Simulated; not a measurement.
Species: Al2+. Configuration: [Ne] 3s1 (the NIST ground configuration).

Calculated with a radial shooting solver on a logarithmic mesh with Libxc functionals: scalar-relativistic Kohn-Sham, PBE, spin-polarised, spherical densities, finite nucleus; open shells are filled with parallel spins first; Fermi nuclear charge, rms radius 3.061 fm.

Energy parts (eV):
| part | energy |
|---|---|
| total | -6579.229 |
| kinetic | 6592.292 |
| electron-nucleus | -15515.698 |
| Hartree | 2833.862 |
| exchange-correlation | -489.686 |

Orbitals (lengths in bohr, moments of r in powers of bohr; r(max) is where P^2 peaks; r(90%) holds 90 % of the orbital's charge):
| orbital | occ. | eigenvalue (eV) | <r^2> | r(90%) | r(max) | <r^4> |
|---|---|---|---|---|---|---|
| 1s up | 1 | -1532.268 | 0.01946 | 0.215 | 0.07835 | 0.0009826 |
| 1s down | 1 | -1532.144 | 0.01946 | 0.215 | 0.07835 | 0.0009826 |
| 2s up | 1 | -128.8154 | 0.4685 | 0.989 | 0.4961 | 0.4120 |
| 2s down | 1 | -128.5721 | 0.4670 | 0.987 | 0.4962 | 0.4079 |
| 2p up | 3 | -90.3109 | 0.4597 | 1.02 | 0.4281 | 0.4819 |
| 2p down | 3 | -90.0606 | 0.4565 | 1.01 | 0.4280 | 0.4717 |
| 3s up | 1 | -24.4836 | 5.494 | 3.26 | 1.911 | 47.55 |
| 3p up | 0 | -17.8684 | 7.383 | 3.82 | 2.172 | 88.13 |

The highest occupied level is 3s up at -24.484 eV. The density falls to 0.001 e/bohr^3 at r = 3.36 bohr.

Time and hardware: the run behind this took 0.15 s (wall time) on one thread (processor not recorded).
